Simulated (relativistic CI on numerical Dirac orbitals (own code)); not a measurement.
**Calculated levels, Mc82+**

Calculated at this level of theory: Dirac-Coulomb-Breit CI, orbitals from a KLI potential per configuration, model QED (radiative potential, 1s self-energy scaled to tabulated hydrogen-like ionisation energies up to Z = 110 and extrapolated), unscaled Slater integrals (own radial code, finite nucleus).

CI space (outside the closed core [Ar] 3d10): 4s2 4p3, 4s2 4p2 4d, 4s 4p4, 4s2 4p 4d2, 4s2 4p2 4f, 4p5, 4s 4p3 4d, 4s2 4p 4f2, 4s 4p3 4f, 4s2 4p 4d 4f, 4p3 4d2, 4s 4p2 4d2, 4p3 4f2, 4p4 4d, 4s 4p2 4d 4f, 4p4 4f. Levels of other configurations are missing.

The lowest level is 4s2 4p3 2P°_3/2, with 50 % of that term; Hund's rules for 4s2 4p3 give 4S° with J = 3/2, of which the calculation keeps J, while another term leads.

| No. | Configuration | Term | J | E (10³ cm⁻¹) | % | Landé g |
| --- | --- | --- | --- | --- | --- | --- |
| 1 | 4s2 4p3 | 2P° | 3/2 | 0.0 | 50 | 1.322 |
| 2 | 4p2(1S) 4d | 2D | 3/2 | 2510.1 | 44 | 0.781 |
| 3 | 4p2(1S) 4d | 2D | 5/2 | 4193.1 | 37 | 1.187 |
| 4 | 4p2(1S) 4f | 2F° | 5/2 | 6849.8 | 42 | 0.842 |
| 5 | 4p2(1S) 4f | 2F° | 7/2 | 7392.4 | 38 | 1.130 |
| 6 | 4s2 4p3 | 4S° | 3/2 | 8907.4 | 55 | 1.453 |
| 7 | 4s2 4p3 | 2D° | 5/2 | 8979.3 | 100 | 1.182 |
| 8 | 4s2 4p3 | 2P° | 1/2 | 9086.3 | 100 | 0.641 |
| 9 | 4s 4p4(3P) | 4P | 5/2 | 10693.3 | 66 | 1.450 |
| 10 | 4s 4p4(1S) | 2S | 1/2 | 10928.0 | 62 | 1.988 |
| 11 | 4s 4p4(3P) | 2P | 3/2 | 10939.9 | 48 | 1.175 |
| 12 | 4p2(3P) 4d | 4F | 5/2 | 11391.0 | 46 | 0.955 |
| 13 | 4p2(3P) 4d | 4F | 3/2 | 11409.3 | 40 | 0.881 |
| 14 | 4p2(3P) 4d | 4D | 1/2 | 11409.4 | 80 | 0.189 |
| 15 | 4p2(1D) 4d | 2G | 7/2 | 11473.2 | 57 | 1.001 |
| 16 | 4p2(3P) 4d | 2D | 5/2 | 11709.9 | 39 | 1.130 |
| 17 | 4p2(1D) 4d | 2D | 3/2 | 11750.9 | 37 | 1.179 |
| 18 | 4p2(1D) 4d | 2P | 1/2 | 11760.7 | 39 | 1.664 |
| 19 | 4p2(3P) 4d | 4D | 7/2 | 12949.1 | 49 | 1.300 |
| 20 | 4p2(1D) 4d | 2G | 9/2 | 13034.6 | 66 | 1.171 |
| 21 | 4p2(3P) 4d | 2P | 3/2 | 13064.2 | 48 | 1.314 |
| 22 | 4p2(3P) 4d | 2F | 5/2 | 13093.7 | 39 | 1.096 |
| 23 | 4s 4p3(2P°)<3P°> 4d | 4D° | 5/2 | 13171.0 | 29 | 1.228 |
| 24 | 4s 4p3(2P°)<3P°> 4d | 4D° | 3/2 | 13178.5 | 30 | 1.227 |
| 25 | 4s 4p3(2P°)<3P°> 4d | 4P° | 1/2 | 13185.0 | 48 | 2.250 |
| 26 | 4p2(3P) 4d | 4P | 5/2 | 13228.1 | 43 | 1.295 |
| 27 | 4s 4p3(2P°)<3P°> 4d | 2F° | 7/2 | 13257.4 | 27 | 1.202 |
| 28 | 4p2(1D) 4d | 2F | 7/2 | 13257.9 | 69 | 1.133 |
| 29 | 4p2(3P) 4d | 2D | 3/2 | 13296.1 | 60 | 0.934 |
| 30 | 4p2(3P) 4d | 2P | 1/2 | 13311.5 | 55 | 1.217 |

Energies count from the lowest computed level; ° marks odd parity. Percentages are summed over parent terms; the parents shown are those of the largest component, closed shells are left out there, and <> holds an intermediate term.

The mean weight of the leading LS term, summed over parents, in these 30 levels is 51 %, and that of the leading jj configuration (from the same eigenvectors) 98 %, so jj coupling describes them better and the LS labels are nominal.

At this charge energies of transitions that change n are usually good to better than 1 %, and those within a shell (Δn = 0) to a few per cent.

LS names give the leading component of a level, which can be under half, so a name can repeat, a term be missing and a line seem to break the LS rules.

Run time: the run behind this took 1.4 s of wall time on one thread (processor not recorded).
